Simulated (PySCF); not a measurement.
Mapped SMILES: `[CH3:1][N:2]([CH3:3])[c:4]1[cH:5][cH:6][cH:7][n:8][cH:9]1`; H(Xn) means a hydrogen on atom n.

Geometry: PBE0-D3(BJ)/def2-SVP; GIAO absolute shieldings from PySCF, gas phase, non-relativistic, averaged over equivalent atoms.

At wB97X-D/pcSseg-1 (203 basis functions, 40 s wall time on 1 thread of an Arm Neoverse V1, shared host):
```
      atoms  σ (ppm)
         C4     36.1
         C7     40.8
         C9     46.5
         C6     54.8
         C5     63.9
      C1/C3    143.6
         N8   -102.9
         N2    209.9
      H(C7)    23.19
      H(C9)    23.33
      H(C6)    24.28
      H(C5)    24.71
H(C1)/H(C3)    28.48
```

Task: Predict the values at PBE0/pcSseg-1 on the same geometry.

Result: 
```tsv
atoms	σ at PBE0/pcSseg-1	change
C4	38.4	+2.3
C7	41.9	+1.1
C9	47.4	+0.9
C6	56.2	+1.4
C5	65.0	+1.1
C1/C3	143.8	+0.2
N8	-99.7	+3.2
N2	204.8	-5.1
H(C7)	23.09	-0.10
H(C9)	23.23	-0.10
H(C6)	24.21	-0.07
H(C5)	24.64	-0.07
H(C1)/H(C3)	28.34	-0.14
```

The largest change is at N2 (aniline-type nitrogen). Cost: 203 basis functions, 35 s wall time on 1 thread of an Arm Neoverse V1, shared host. The order of the carbon signals is the same at both levels.
